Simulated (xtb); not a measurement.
CH, charge +1, singlet, from a rough starting geometry (a state made from the parent by changing its charge); GFN2-xTB (xtb).

Here is a job for xtb.
```
$ xtb mol.xyz --gfn 2 --chrg 1 --opt vtight --json

# file mol.xyz
2

C      0.09255345    -0.04435206    -0.56578634
H     -0.08201248     0.02278015     0.60532312
```

What does xtb print? Leave out banner, timings and long lists.


```
   ID    Z sym.   atoms
    1    6 C      1
    2    1 H      2

           -------------------------------------------------
          |                Calculation Setup                |
           -------------------------------------------------

           -------------------------------------------------
          |                 G F N 2 - x T B                 |
           -------------------------------------------------

          ...................................................
          :                      SETUP                      :
          :.................................................:
          :  # basis functions                   5          :
          :  # atomic orbitals                   5          :
          :  # shells                            3          :
          :  # electrons                         4          :
          :  max. iterations                   250          :
          :  Hamiltonian                  GFN2-xTB          :
          :  restarted?                      false          :
          :  GBSA solvation                  false          :
          :  PC potential                    false          :
          :  electronic temp.          300.0000000     K    :
          :  accuracy                    1.0000000          :
          :  -> integral cutoff          0.2500000E+02      :
          :  -> integral neglect         0.1000000E-07      :
          :  -> SCF convergence          0.1000000E-05 Eh   :
          :  -> wf. convergence          0.1000000E-03 e    :
          :  Broyden damping             0.4000000          :
          :  net charge                          1          :
          :  unpaired electrons                  0          :
          ...................................................

 iter      E             dE          RMSdq      gap      omega  full diag
   1     -1.6879306 -0.168793E+01  0.192E+01    1.14       0.0  T
   2     -1.7007060 -0.127754E-01  0.117E+01    0.68       1.0  T
   3     -1.7030772 -0.237117E-02  0.148E+00    0.32       1.0  T
   4     -1.7051106 -0.203341E-02  0.391E-01    0.52       1.0  T
   5     -1.7051056  0.498435E-05  0.297E-01    0.48       1.0  T
   6     -1.7051471 -0.414793E-04  0.459E-02    0.51       1.5  T
   7     -1.7051485 -0.146881E-05  0.492E-03    0.51      14.4  T
   8     -1.7051485 -0.359629E-08  0.277E-03    0.51      25.6  T
   9     -1.7051485 -0.412727E-09  0.289E-05    0.51    2450.5  T
[...]
         :: total energy              -1.697242356698 Eh    ::
 * total energy  :    -1.6972424 Eh     change       -0.3974598E-13 Eh
 * total energy  :    -1.6972818 Eh     change       -0.3941950E-04 Eh
 * total energy  :    -1.6972958 Eh     change       -0.1400363E-04 Eh
 * total energy  :    -1.6972958 Eh     change       -0.2025529E-07 Eh
   *** GEOMETRY OPTIMIZATION CONVERGED AFTER 4 ITERATIONS ***
         :: total energy              -1.697295800079 Eh    ::
[...]

         #    Occupation            Energy/Eh            Energy/eV
      -------------------------------------------------------------
         1        2.0000           -1.0978027             -29.8727
         2        1.9999           -0.9946613             -27.0661 (HOMO)
         3        0.0001           -0.9758577             -26.5544 (LUMO)
         4        0.0001           -0.9758577             -26.5544
         5                         -0.4214594             -11.4685
      -------------------------------------------------------------
                  HL-Gap            0.0188036 Eh            0.5117 eV
             Fermi-level           -0.9855888 Eh          -26.8192 eV

     #   Z          covCN         q      C6AA      α(0)
     1   6 C        0.887     0.453    24.476     8.270
     2   1 H        0.887     0.547     0.284     0.833

 Mol. C6AA /au·bohr⁶  :         30.024116
 Mol. C8AA /au·bohr⁸  :        809.753889
 Mol. α(0) /au        :          9.103069

Wiberg/Mayer (AO) data.
largest (>0.10) Wiberg bond orders for each atom

 ---------------------------------------------------------------------------
     #   Z sym  total        # sym  WBO       # sym  WBO       # sym  WBO
 ---------------------------------------------------------------------------
     1   6 C    0.701 --     2 H    0.701
     2   1 H    0.701 --     1 C    0.701
 ---------------------------------------------------------------------------

Topologies differ in total number of bonds
Writing topology from bond orders to xtbtopo.mol

molecular dipole:
                 x           y           z       tot (Debye)
 q only:       -0.006      -0.014       0.143
   full:       -0.040      -0.001       0.371       0.950
molecular quadrupole (traceless):
                xx          xy          yy          xz          yz          zz
 q only:       -0.606      -0.016      -0.641      -0.279       0.104       1.247
  q+dip:       -0.727      -0.018      -0.769      -0.330       0.118       1.496
   full:        0.209       0.007       0.223       0.107      -0.050      -0.431

optimized geometry written to: xtbopt.xyz

           -------------------------------------------------
          | TOTAL ENERGY               -1.697295800079 Eh   |
          | GRADIENT NORM               0.000057149496 Eh/α |
          | HOMO-LUMO GAP               0.511671742250 eV   |
           -------------------------------------------------

normal termination of xtb
```
